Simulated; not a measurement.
Reaction (ligand exchange at the In–N bond): `[CH3][In]([NH2])[OH]` + H–F → `[CH3][In]([OH])[F]` + NH₃

Computed with an electronic-structure code on PBE0-D4/def2-TZVP structures; ΔE is electronic, products minus reactants. CCSD(T)/CBS is the MP2 limit (def2-TZVPP, def2-QZVPP) plus CCSD(T) − MP2 in def2-TZVPP, frozen cores. This one scheme is used for every species. Functionals use def2-TZVPP. Elements past krypton have def2 core potentials. For In outer-core shells are correlated without core-valence functions, which leaves a few kJ/mol of doubt a bond. Each species was taken in one conformer, which may not be the lowest.

```csv
species,BHLYP energy (Eh)
`[CH3][In]([NH2])[OH]`,-361.74741
H–F,-100.45182
`[CH3][In]([OH])[F]`,-405.67717
NH₃,-56.54749
```

Question: Work out ΔE.

Answer: ΔE = (-405.67717) + (-56.54749) − (-361.74741) − (-100.45182) = -0.02543 Eh = -0.69 eV. CCSD(T)/CBS gives -0.54 eV.

Largest T1 diagnostic among the species: 0.016.

Leaving LDA and LC-ωPBE aside and taking each functional with its dispersion term where it has one, the values, not all of them listed here, spread over 0.21 eV, from B97M-V to PBE-QIDH. LDA lies +0.15 eV from PBE without D4. From PBE to PBE0 (25 % exact exchange), in def2-TZVPP and without D4, ΔE moves by +0.05 eV. The D4 term adds +0.05 eV with B3LYP and +0.03 eV with PBE0; it sums over pairs of atoms, weighted by their polarisabilities, and B3LYP, whose exchange is more repulsive, gets the larger term.

B3LYP here is the variant with VWN-RPA as its local correlation; programs differ in this.

Wall times of runs on species here (2 to 10 atoms): PBE0-D4/def2-TZVPP single point (4 runs), 0.15 to 3.1 s each; B97M-V/def2-TZVPP single point (4 runs), 0.45 to 12 s each; MP2/def2-QZVPP single point (2 runs), 11 to 18 s each; CCSD(T)/def2-TZVPP single point (4 runs), 0.25 s to 2.5 min each. They ran on 2 to 4 threads of AMD EPYC 7R13 or Arm Neoverse V2 (where recorded). Some hosts were shared, so the times are rough. The program was a development build.
